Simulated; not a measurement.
Species: Cf95+. Configuration: [He] 2s1.

Calculated with a radial shooting solver on a logarithmic mesh with Libxc functionals: scalar-relativistic Kohn-Sham, LDA (Slater exchange, VWN5 correlation), spin-polarised, spherical densities, finite nucleus; open shells are filled with parallel spins first (spin-orbit coupling, left out, can overturn this in heavy ions); Fermi nuclear charge, rms radius 5.84 fm (estimated from 0.836 A^(1/3) + 0.57 fm).

Energy parts (hartree):
| part | energy |
|---|---|
| total | -12606.9251 |
| kinetic | 17665.5694 |
| electron-nucleus | -30409.6168 |
| Hartree | 217.2911 |
| exchange-correlation | -80.1687 |

Orbitals (lengths in bohr, moments of r in powers of bohr; r(max) is where P^2 peaks; r(90%) holds 90 % of the orbital's charge):
\begin{tabular}{lrrrrr}
orbital & occ. & eigenvalue (hartree) & r(max) & <r^4> & r(90%) \\ \hline
1s up & 1 & -5504.351 & 0.007203 & 1.364e-07 & 0.0230 \\
1s down & 1 & -5502.632 & 0.007204 & 1.362e-07 & 0.0230 \\
2s up & 1 & -1409.254 & 0.04271 & 0.00001560 & 0.0783 \\
2s down & 0 & -1403.298 & 0.04270 & 0.00001566 & 0.0784 \\
\end{tabular}

The highest occupied level is 2s up at -38348 eV. The spin density at the nucleus is 823782 e/bohr^3 (1s 1344, 2s 822438). For comparison, the ionisation energy in NIST's Atomic Spectra Database is 38444 eV (theoretical). In exact Kohn-Sham theory the highest level is minus the ionisation energy, but local and semilocal functionals leave it too shallow, through self-interaction and a potential that decays too fast; potentials with the right tail come closer. Summed over all electrons, <r^2> = 0.003430 bohr^2, which gives a Langevin (diamagnetic) susceptibility term of -0.00272 x 10^-6 cm^3/mol. Spin moment in Bohr magnetons: 1. The density falls to 0.001 e/bohr^3 at r = 0.20 bohr.

Time and hardware: the run behind this took 0.04 s of wall time on one thread (processor not recorded).
